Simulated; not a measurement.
## Nudged elastic band run: Ag₁₂N

input.yaml

```yaml
crystal:
  lattice:
    - [5.784133, 0.0, 0.0]
    - [2.892067, 5.009207, 0.0]
    - [0.0, 0.0, 16.722725]
  atoms:
    - { symbol: Ag, position: [0.1666667, 0.1666667, 0.0597989] }
    - { symbol: Ag, position: [0.6666667, 0.1666667, 0.0597989] }
    - { symbol: Ag, position: [0.1666667, 0.6666667, 0.0597989] }
    - { symbol: Ag, position: [0.6666667, 0.6666667, 0.0597989] }
    - { symbol: Ag, position: [-0.16771829, 0.33328765, 0.20572964] }
    - { symbol: Ag, position: [0.3339028, 0.33325884, 0.20574981] }
    - { symbol: Ag, position: [-0.16662368, 0.83276283, 0.20892412] }
    - { symbol: Ag, position: [0.33394394, 0.83160412, 0.20570767] }
    - { symbol: Ag, position: [-0.0055225, -0.00632682, 0.35126599] }
    - { symbol: Ag, position: [0.51114055, -0.00627608, 0.35127871] }
    - { symbol: Ag, position: [-0.00546941, 0.51027666, 0.35130795] }
    - { symbol: Ag, position: [0.50005211, 0.49930399, 0.34665982] }
    - { symbol: "N", position: [0.16673568, 0.16578579, 0.41872582] }
basis:
  ecutwfc: 420.0
kpoints:
  mp_grid: { grid: [3, 3, 1] }
hamiltonian:
  xc: pbe
  pseudopotentials: { kind: paw, paw: { folder: soft_1 } }
scf:
  occupations: { method: fermi_dirac, width: 0.05 }
  lower_state_search: "off"
neb:
  images: 5
  f_tol: 0.05
  initial_path: linear
  max_iterations: 66
  spring: 2.0
  constraints: [{ sites: [0, 1, 2, 3] }]
  final_atoms:
    - { symbol: Ag, position: [0.1666667, 0.1666667, 0.0597989] }
    - { symbol: Ag, position: [0.6666667, 0.1666667, 0.0597989] }
    - { symbol: Ag, position: [0.1666667, 0.6666667, 0.0597989] }
    - { symbol: Ag, position: [0.6666667, 0.6666667, 0.0597989] }
    - { symbol: Ag, position: [-0.16605602, 0.33160417, 0.20570767] }
    - { symbol: Ag, position: [0.33337636, 0.33276288, 0.20892412] }
    - { symbol: Ag, position: [-0.16609716, 0.83325889, 0.20574981] }
    - { symbol: Ag, position: [0.33228175, 0.8332877, 0.20572964] }
    - { symbol: Ag, position: [5.215e-05, -0.00069596, 0.34665982] }
    - { symbol: Ag, position: [0.49453063, 0.01027671, 0.35130795] }
    - { symbol: Ag, position: [0.01114059, 0.49372397, 0.35127871] }
    - { symbol: Ag, position: [0.49447754, 0.49367323, 0.35126599] }
    - { symbol: "N", position: [0.66673572, -0.33421416, 0.41872582] }
  order_check: true
```

Launched with:

```bash
$ dft run input.yaml --threads 4 --pin off --max-ram 10240MiB --backend cpu --events-out ev --progress --plain --runs-dir out
```

Output, in part (warnings, iteration lines):

```
NEB end point (image 0): max|allowed force component| = 1.735e-2 eV/Å (the criterion of neb.relax_end_points is 1.000e-2)
NEB end point (image 6): max|allowed force component| = 1.735e-2 eV/Å (the criterion of neb.relax_end_points is 1.000e-2)
NEB iter   1: max|band force component| = 2.452e1 eV/Å  barrier→ = 6.2722 eV  barrier← = 6.2722 eV  Δτ_max = 0.1969 Å  (94 SCF iters)
NEB iter   2: max|band force component| = 7.591e0 eV/Å  barrier→ = 2.0480 eV  barrier← = 2.0480 eV  Δτ_max = 0.2000 Å  (55 SCF iters)
NEB iter   3: max|band force component| = 4.143e0 eV/Å  barrier→ = 0.8287 eV  barrier← = 0.8287 eV  Δτ_max = 0.2000 Å  (49 SCF iters)
NEB iter   4: max|band force component| = 2.703e0 eV/Å  barrier→ = 0.5266 eV  barrier← = 0.5266 eV  Δτ_max = 0.1991 Å  (48 SCF iters)
NEB iter   5: max|band force component| = 1.935e0 eV/Å  barrier→ = 0.3575 eV  barrier← = 0.3575 eV  Δτ_max = 0.2000 Å  (48 SCF iters)
NEB iter   6: max|band force component| = 1.369e0 eV/Å  barrier→ = 0.2451 eV  barrier← = 0.2451 eV  Δτ_max = 0.2000 Å  (49 SCF iters)
NEB iter   7: max|band force component| = 9.976e-1 eV/Å  barrier→ = 0.2659 eV  barrier← = 0.2659 eV  Δτ_max = 0.2000 Å  (46 SCF iters)
NEB iter   8: max|band force component| = 5.094e-1 eV/Å  barrier→ = 0.3056 eV  barrier← = 0.3056 eV  Δτ_max = 0.1725 Å  (43 SCF iters)
NEB iter   9: max|band force component| = 4.181e-1 eV/Å  barrier→ = 0.2290 eV  barrier← = 0.2290 eV  CI = image 2  Δτ_max = 0.1971 Å  (44 SCF iters)
NEB iter  10: max|band force component| = 1.224e-1 eV/Å  barrier→ = 0.3134 eV  barrier← = 0.3134 eV  CI = image 2  Δτ_max = 0.1245 Å  (45 SCF iters)
NEB iter  11: max|band force component| = 7.485e-2 eV/Å  barrier→ = 0.3096 eV  barrier← = 0.3096 eV  CI = image 2  Δτ_max = 0.0290 Å  (39 SCF iters)
NEB iter  12: max|band force component| = 1.748e-2 eV/Å  barrier→ = 0.3081 eV  barrier← = 0.3081 eV  CI = image 2  Δτ_max = 0.0000 Å  (383 SCF iters)
```

The forces met the threshold. The profile has 2 maxima (images 2, 5) with wells between them (image 3): this band takes more than one step, which may be the mechanism or a detour left from its start path. By the program's own check the climbing image is a first-order saddle point (lowest curvatures found: -1.93 and 0.09 eV/Å²). Limits of this set-up: coarse k mesh, thin slab, slab without dipole correction, odd electron count without spin.

Final band (atoms are numbered from 1 in the order of the input):

```
image  path coordinate (Å)  energy (eV)  Ag9–N13 (Å)  Ag12–N13 (Å)
    0                 0.00         0.00         2.06          3.55
    1                 0.59         0.09         2.04          3.18
    2                 1.17         0.31         2.02          2.50
    3                 1.90         0.10         2.05          2.09
    4                 2.63         0.19         2.21          2.03
    5                 3.35         0.20         2.94          2.03
    6                 4.08         0.00         3.55          2.06
```

The run took 12 min on 4 threads of Intel(R) Xeon(R) Platinum 8488C (Sapphire Rapids) (shared host), peak memory 3.3 GiB.
